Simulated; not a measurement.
Reactions of Ge$_{2}$H$_{8}$O$_{2}$Si (`[OH][Ge]([OH])([SiH3])[GeH3]`).

Gas-phase electronic energies from the program, PBE0-D4/def2-TZVP geometries. CCSD(T)/CBS is the MP2 limit (def2-TZVPP, def2-QZVPP) plus CCSD(T) − MP2 in def2-TZVPP, frozen cores. This one scheme is used for every species, atoms too. Open shells (•) are unrestricted, without spin–orbit coupling. Spin–orbit coupling would lower the free atoms: a little for O, Si; clearly for Ge. Bonds to Ge are less sure, by a few kJ/mol each and by 10 to 20 or more in all where they break to atoms, as the def2 sets lack core-valence functions. Scalar relativity is left out up to krypton. One conformer a species, not always the lowest.

(1) Order these by ΔE at CCSD(T)/CBS, lowest first. (Estimate.)
A. `[OH][Ge]([OH])([SiH3])[GeH3]` → 2 Ge• + 8 H• + 2 O• + Si•
B. `[OH][Ge]([OH])([SiH3])[GeH3]` + H₂ → `[OH][GeH]([OH])[GeH3]` + SiH₄
C. `[OH][Ge]([OH])([SiH3])[GeH3]` + CH₄ → `[CH3][Ge]([OH])([OH])[SiH3]` + GeH₄
D. `[OH][Ge]([OH])([SiH3])[GeH3]` + acetone → `CC(=O)[SiH3]` + `[CH3][Ge]([OH])([OH])[GeH3]`
E. `[OH][Ge]([OH])([SiH3])[GeH3]` → `[OH][Ge][OH]` + `[SiH3][GeH3]`
F. `[OH][Ge]([OH])([SiH3])[GeH3]` + `CC1BOB1` → `[GeH3][CH]1BOB1` + `[CH3][Ge]([OH])([OH])[SiH3]`
G. `[OH][Ge]([OH])([SiH3])[GeH3]` + `Cl[SiH]1C=C1` → `[SiH3][Si]1(Cl)C=C1` + `[OH][GeH]([OH])[GeH3]`
H. `[OH][Ge]([OH])([SiH3])[GeH3]` + H₂O → `[OH][Ge]([OH])([OH])[SiH3]` + GeH₄

Largest T1 diagnostic: 0.015, for `CC(=O)[SiH3]`.

## Answers

(1) F (-37.2 kJ/mol), H (-25.0 kJ/mol), B (-3.4 kJ/mol), G (+8.3 kJ/mol), D (+20.4 kJ/mol), C (+30.3 kJ/mol), E (+58.2 kJ/mol), A (+4002.7 kJ/mol).

Wall times of runs on species here (2 to 13 atoms): PBE0-D4/def2-TZVPP single point (18 runs), 0.05 to 13 s each on 2 to 4 threads, plus one NVIDIA H100 GPU for 3 of the runs; PBE0-D4/def2-TZVP vibrational analysis (13 runs), 0.15 s to 3 min each on 2 to 4 threads. They ran on various AMD EPYC, Arm Neoverse and Intel Xeon processors (where recorded). Some hosts and some GPUs were shared, and the program was a development build.
